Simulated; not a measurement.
Calculated with an electronic-structure code (gas phase, PBE0-D4/def2-TZVP geometries, no zero-point term in ΔE). CBS: MP2 limit from def2 TZ/QZ plus the TZ coupled-cluster correction, frozen cores. DFT in def2-TZVPP. B3LYP here is the variant with VWN-RPA as its local correlation; programs differ in this. def2 core potentials past Kr. For Br, In outer-core shells are correlated without core-valence functions, which leaves a few kJ/mol of doubt a bond. Scalar relativity is left out up to krypton. Each species was taken in one conformer, which may not be the lowest.

Reaction (ligand exchange at the Si–C bond): `O=C1OC1[SiH3]` + `[OH][InH][Br]` → `[SiH3][O][InH][Br]` + `O=C1CO1`

`O=C1OC1[SiH3]`:

Cartesian coordinates in Å:
```
O -1.145 2.444 0.004
C -0.957 1.323 -0.316
O -0.851 0.608 -1.421
C -0.710 -0.078 -0.055
Si 0.998 -0.771 0.327
H -1.585 -0.685 0.170
H 1.222 -1.987 -0.493
H 2.008 0.267 0.015
H 1.020 -1.120 1.769
```

`[OH][InH][Br]`:

Z-matrix (Å, degrees):
```
In
O 1 1.973
Br 1 2.454 2 109.4
H 1 1.701 2 127.1 3 -180.0
H 2 0.960 1 113.2 3 180.0
```

`[SiH3][O][InH][Br]`:

Z-matrix (Å, degrees):
```
Si
O 1 1.634
H 1 1.490 2 111.5
H 1 1.487 2 108.5 3 -119.6
H 1 1.490 2 111.5 3 120.8
In 2 1.967 1 135.8 3 -61.0
Br 6 2.458 2 110.6 1 0.3
H 6 1.690 2 122.6 1 -179.8
```

`O=C1CO1`:

Cartesian coordinates in Å:
```
O -0.172 1.959 -0.165
C -0.223 0.780 -0.123
C 0.285 -0.544 0.135
O -1.078 -0.193 -0.395
H 0.270 -0.956 1.138
H 0.918 -1.045 -0.590
```

```csv
level,ΔE (kJ/mol),difference from CCSD(T)/CBS
PBE0-D4,-105.7,7.7
B3LYP-D4,-112.4,1.0
BHLYP-D4,-125.2,-11.8
ωB97M-V,-112.3,1.1
PBE-QIDH,-114.1,-0.7
MP2/def2-SVP,-116.7,-3.3
CCSD/def2-TZVPP,-118.4,-5.0
HF/def2-QZVPP,-137.7,-24.3
SCS-MP2/def2-QZVPP,-119.6,-6.2
MP2/CBS(def2),-115.3,-1.9
CCSD(T)/CBS,-113.4,0
```

Largest T1 diagnostic among the species: 0.017.

From PBE to PBE0 (25 % exact exchange), in def2-TZVPP and without D4, ΔE moves by −9.5 kJ/mol. Leaving LDA and LC-ωPBE aside and taking each functional with its dispersion term where it has one, the values, not all of them listed here, spread over 31.4 kJ/mol, from BHLYP-D4 to revPBE-D4.

CCSD(T)/CBS has its own doubt, a few kJ/mol and more with outer-core shells, so smaller differences from it don't rank the levels.

Wall-clock times of runs on species here (5 to 9 atoms): revPBE-D4/def2-TZVPP single point (4 runs), 0.9 to 3.1 s each; LC-wPBE/def2-TZVPP single point (3 runs), 1.2 to 3.6 s each; CCSD(T)/def2-SVP single point (4 runs), 1.1 to 10 s each; B97M-V/def2-TZVPP single point (4 runs), 3.4 to 12 s each; PBE0-D4/def2-TZVP relaxation (4 runs), 11 s to 2 min each; PBE0-D4/def2-TZVP vibrational analysis (4 runs), 37 s to 3 min each. They ran on 2 to 4 threads of Arm Neoverse V1 or Intel Xeon at 2.6 GHz (where recorded). Some hosts were shared, so the times are rough. The program was a development build.
